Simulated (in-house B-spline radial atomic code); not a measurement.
**RPA and G0W0 on Hartree-Fock: Fr-**

Configuration [Rn] 7s2, mean-field start Hartree-Fock. Computed with an all-electron radial atomic-structure program (B-spline basis): all electrons, scalar-relativistic (spin-free one-electron X2C), finite nucleus, each spin shell either full or empty, empty states to l = 9 with an (l + 1/2)⁻⁴ tail; G0W0 by contour deformation at full frequency.

The anion's configuration is assumed.

Without the two-electron picture change, the correlation of inner shells comes somewhat too large for so heavy an element.

Command:
```bash
python run_gw.py task.json out
```
Settings (radii: box in bohr, nucleus in fm):
```
Z                        87
electrons                88
configuration            [Rn] 7s2
hamiltonian              x2c
method                   hf
lmax                     9
rms_radius               5.6951
spin_polarised           False
box_radius               60
intervals                73
ion_configuration        [Rn] 7s1
```

Cost of the run: 34 s on 1 thread of Arm Neoverse N1, on a shared host.

Energies (hartree):

```json
{"term": "mean-field total", "value": "-24258.59944"}
{"term": "Hartree-Fock functional on these orbitals", "value": "-24258.59944"}
{"term": "direct second order", "value": "-8.1233"}
{"term": "second-order exchange", "value": "2.0204"}
{"term": "SOSEX correction", "value": "1.925"}
```

(1) What is the RPA correlation energy, and what remains with SOSEX?

Quasi-particle levels (eV):

```
level  occupied  mean field  Σx - vxc  Σc  QP weight  G0W0
   7s       yes      -0.252      0.00   ?          ?     ?
```

G0W0 = mean field + (Σx - vxc) + Σc, with Σc (partial-wave tail included) taken at the quasi-particle energy. Only the outer levels were computed. Levels of low weight are left out.

(2) Where does G0W0 put 7s?

(3) What does it cost to remove one electron (to [Rn] 7s1) by differences of total energies, each species on its own start (correlation terms add to the Hartree-Fock functional)?

Results:

(1) RPA gives -7.2928 hartree (-2.26 eV per electron); RPA + SOSEX gives -5.3677, and the second-order doubles (MP2) -6.1029 hartree. SOSEX takes back 26 % of the RPA value.

(2) At -0.637 eV, with Σc = -0.38 eV and a quasi-particle weight of 0.835.

(3) Hartree-Fock functional -0.057 eV, + RPA 0.366 eV, + RPA + SOSEX 0.273 eV, + second order 0.399 eV.
